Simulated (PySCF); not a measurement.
Orbital gap (eV) of eight compounds of closed-shell metals: PBE beside r2SCAN, computed with PySCF for isolated molecules in the bases named; differences from unrounded values. The eight are the first of their class met in an unordered collection, after screening for sound electronic states; none was chosen by its value. Each molecule has one DFT geometry for both levels.

| molecule | basis | r2SCAN | PBE | difference |
|---|---|---|---|---|
| CH₃AlBrF, SMILES [CH3][Al]([F])[Br] | def2-TZVP | 6.47 | … | … |
| Mg(OMe)(SeH) (CH4MgOSe), SMILES C[O][Mg][SeH] | def2-TZVP | 4.32 | 3.61 | -0.71 |
| Al(Me)2(OH)(OH2) (C2H9AlO2), SMILES O.[CH3][Al]([CH3])[OH] (of its parts, which are bonded in the computed structure), neutral, multiplicity 1 | def2-TZVP | 6.00 | … | … |
| Mg(iPr)(OH) (C3H8MgO), SMILES [CH](C)([Mg][OH])C | def2-TZVP | 4.18 | 3.67 | -0.51 |
| BrH3OSiZn, SMILES [Zn]([Br])[O][SiH3] | def2-TZVP | 5.05 | 4.43 | -0.62 |
| Al(vinyl)(OH)2 (C₂H₅AlO₂), SMILES C=[CH][Al]([OH])[OH] | def2-TZVP | 5.53 | 5.10 | -0.42 |
| Mg(Me)(Et) (C₃H₈Mg), SMILES C[CH2][Mg][CH3] | def2-TZVP | 4.42 | 3.81 | -0.61 |
| Ga(OH)(SiH3)2 (GaH7OSi2), SMILES [OH][Ga]([SiH3])[SiH3] | def2-TZVP | 3.99 | … | … |

**Question.** Some entries are withheld; supply them. (An estimate is asked for; the answer gives what the named calculation found.)

**Answer.** 
- CH₃AlBrF, SMILES [CH3][Al]([F])[Br], PBE: 5.79
- CH₃AlBrF, SMILES [CH3][Al]([F])[Br], difference: -0.68
- Al(Me)2(OH)(OH2) (C2H9AlO2), SMILES O.[CH3][Al]([CH3])[OH] (of its parts, which are bonded in the computed structure), neutral, multiplicity 1, PBE: 5.04
- Al(Me)2(OH)(OH2) (C2H9AlO2), SMILES O.[CH3][Al]([CH3])[OH] (of its parts, which are bonded in the computed structure), neutral, multiplicity 1, difference: -0.95
- Ga(OH)(SiH3)2 (GaH7OSi2), SMILES [OH][Ga]([SiH3])[SiH3], PBE: 3.63
- Ga(OH)(SiH3)2 (GaH7OSi2), SMILES [OH][Ga]([SiH3])[SiH3], difference: -0.35

PBE lies below r2SCAN in 8 and above it in 0 of the eight; the mean signed difference is -0.61 and the largest -0.95 eV.
